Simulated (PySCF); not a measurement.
InAt and its ions

RHF-CCSD(T); In def2-SVP with ECP28, At def2-SVP with ECP60; scalar-relativistic core potentials (PySCF 2.14). Neutral (RHF): singlet (closed shell), Re = 2.887 Å, ωe = 155 cm⁻¹, De = 3.15 eV.

InAt⁺ (UHF): doublet (π ↑), Re = 3.469 Å, ωe = 66.7 cm⁻¹. The energies at the minima are -450.83809 hartree for InAt and -450.53809 for InAt⁺.

Task: Work out the adiabatic ionisation energy, without and with harmonic zero-point energies (1 hartree = 27.2114 eV, 1 eV = 8065.5 cm⁻¹), and the change of the bond length.

Result: At CCSD(T): 0.30000 hartree = 8.163 eV between the minima; the zero-point term (66.7 − 155.0)/2 cm⁻¹ = -0.005 eV makes it 8.158 eV. Re changes by +58.2 pm against the neutral. The electron leaves a π orbital, and the ion is left as a loose complex of an ion and an atom.

Correlated steps freeze 8 core orbitals. Correlated levels converge slowly with the basis: in double zeta they bind strong bonds too weakly, by up to about 1 eV, and carry superposition errors of some tenths. Spin–orbit coupling is left out, which matters for elements this heavy, above all for dissociation energies. Where the molecule has an RHF reference, its open-shell atoms are computed with UHF. States were picked by a PBE0 search and need not be the measured ground states.

Neutral and ion stand on different kinds of reference determinant, which adds to the error of the difference.
